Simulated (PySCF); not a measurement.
Predicted microwave data (CAM-B3LYP/def2-SVPD in PySCF (dipole) on a GFN2-xTB geometry, gas phase) for one isomer of C3H11NOSi2:

| Quantity | Value |
| --- | --- |
| Rotational constants | A = 1842, B = 1237, C = 1155 MHz |
| Dipole components | \|μa\| = 1.18 D, \|μb\| = 1.10 D, \|μc\| = 1.77 D |
| Inertial defect | -245.49 u·Å² |
| κ | -0.76 |

Question: Which candidate fits, each taken in the one conformer that was computed?
A. `[CH3:1][C:2](=[O:3])[Si@:4]([CH3:5])([NH2:6])[SiH3:7]` with C1–C2–Si4–C5 -33°, C2–Si4–N6–H -171° and -31°
B. `[CH2:1]=[CH:2][CH2:3][Si@@H:4]([OH:5])[NH:6][SiH3:7]` with C1–C2–C3–Si4 95°, C2–C3–Si4–O5 -56°, C3–Si4–O5–H 36°, C3–Si4–N6–Si7 51°
C. `[CH2:1]=[CH:2][CH2:3][NH:4][SiH2:5][O:6][SiH3:7]` with C1–C2–C3–N4 -120°, C2–C3–N4–Si5 -84°, C3–N4–Si5–O6 179°, N4–Si5–O6–Si7 60°
D. `[CH3:1][O:2][Si@H:3]1[CH2:4][CH2:5][SiH2:6][NH:7]1` with C1–O2–Si3–C4 176°, O2–Si3–C4–C5 152°, Si3–C4–C5–Si6 -38°, C4–C5–Si6–N7 28°, C5–Si6–N7–Si3 -6°
E. `[OH:1][Si@@H:2]1[CH2:3][SiH2:4][CH2:5][CH2:6][NH:7]1` with H–O1–Si2–C3 59°, O1–Si2–C3–Si4 -162°, Si2–C3–Si4–C5 47°, C3–Si4–C5–C6 -57°, Si4–C5–C6–N7 63°

Answer: A. It is CC(=O)[Si@](C)(N)[SiH3], an asymmetric top, point group C1. The candidates at the same level (rigid rotor, commonest isotopes):

| SMILES | A (MHz) | B (MHz) | C (MHz) | μa (D) | μb (D) | μc (D) | Δ (u·Å²) | point group | rotor |
| --- | --- | --- | --- | --- | --- | --- | --- | --- | --- |
| O[Si@@H]1C[SiH2]CCN1 | 2837 | 1404 | 1026 | 0.74 | 1.01 | 1.24 | -45.71 | C1 | asymmetric top |
| C=CCN[SiH2]O[SiH3] | 5240 | 624.8 | 601.1 | 0.81 | 0.59 | 0.16 | -64.57 | C1 | near-prolate asymmetric top |
| CO[Si@H]1CC[SiH2]N1 | 3851 | 1119 | 941.1 | 0.67 | 0.75 | 0.46 | -46.06 | C1 | asymmetric top |
| CC(=O)[Si@](C)(N)[SiH3] | 1842 | 1237 | 1155 | 1.18 | 1.10 | 1.77 | -245.49 | C1 | asymmetric top |
| C=CC[Si@@H](O)N[SiH3] | 2395 | 1119 | 888.6 | 0.08 | 0.91 | 0.48 | -94.00 | C1 | asymmetric top |

`O[Si@@H]1C[SiH2]CCN1` has A 54 % too high; `C=CCN[SiH2]O[SiH3]` has A 184 % too high; `CO[Si@H]1CC[SiH2]N1` has A 109 % too high; `C=CC[Si@@H](O)N[SiH3]` has A 30 % too high. No structure here is proved a minimum.

Time and hardware: 5 timed runs behind this (TDDFT CAM-B3LYP/def2-SVPD; inputs of 18 atoms) took 52 s to 2 min of wall time each (median 84 s), on one thread of various Arm Neoverse processors. The hosts were shared with other jobs, which can slow a run.
